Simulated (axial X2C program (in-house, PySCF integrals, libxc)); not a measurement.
LiFr: cheaper levels and CCSD(T), two-component

Computed with an in-house all-electron X2C program for linear molecules (integrals from PySCF). Two-component (2c) means X2C with spin–orbit coupling and atomic mean-field two-electron Coulomb and Gaunt terms. Basis: Fr dyall-cv3z [16s18p12d6f1g], Li dyall-cv3z [7s8p2d] (cores contracted in-house); Gaussian nuclei, density fitting, unrestricted open shells. Masses: Fr 223.020 u, Li 7.016 u.

State: Ω = 0 (closed shell); fragments Fr + Li.

| level | Re (Å) | ωe (cm⁻¹) | De (eV) |
| --- | --- | --- | --- |
| PBE0 | 3.717 | 180.6 | 0.594 |
| HF | 3.910 | 169.0 | -0.054 |
| MP2 | 3.688 | 187.0 | 0.439 |
| CCSD | 3.721 | 183.7 | 0.630 |
| PBE | 3.708 | 175.3 | 0.651 |

Correlated methods: 10 electrons correlated (number of frozen shells: Fr 5 s, 4 p, 3 d, 1 f; Li 1 s), 270 virtual spin orbitals or spinors in MP2, 90 natural virtuals in coupled cluster.

CCSD(T), same Hamiltonian and basis:

Re = 3.701 Å, ωe = 183.3 cm⁻¹, De = 0.66 eV; T1 = 0.019 (Lee–Taylor normalisation).

**Question.** Give the differences from CCSD(T) in the columns below.

**Answer.** 

| level | ΔRe (Å) | Δωe (cm⁻¹) | ΔDe (eV) |
| --- | --- | --- | --- |
| PBE0 | 0.016 | -2.7 | -0.07 |
| HF | 0.209 | -14.3 | -0.71 |
| MP2 | -0.013 | 3.7 | -0.22 |
| CCSD | 0.020 | 0.4 | -0.03 |
| PBE | 0.007 | -8.0 | -0.01 |

The state is a single determinant with fixed occupations, the lowest that a limited PBE0 search found. Closed shells are restricted here (equal orbitals for both partners); the stretched side of such a curve lies too high. De is counted from the lowest determinant-based energies of the atoms at the same level, without counterpoise correction. Coupled cluster ran in a truncated set of natural virtual spinors; the MP2 energy of the rest was added. (T) has no such correction and the atoms are truncated less, which lowers De at CCSD(T) by a hundredth of an eV or more.

Run times: 5 timed runs behind this (inputs of 2 atoms) took 2.6 to 20 s of wall time each (median 5.3 s), on one thread of Arm Neoverse V2. The hosts were shared, so the times are rough.
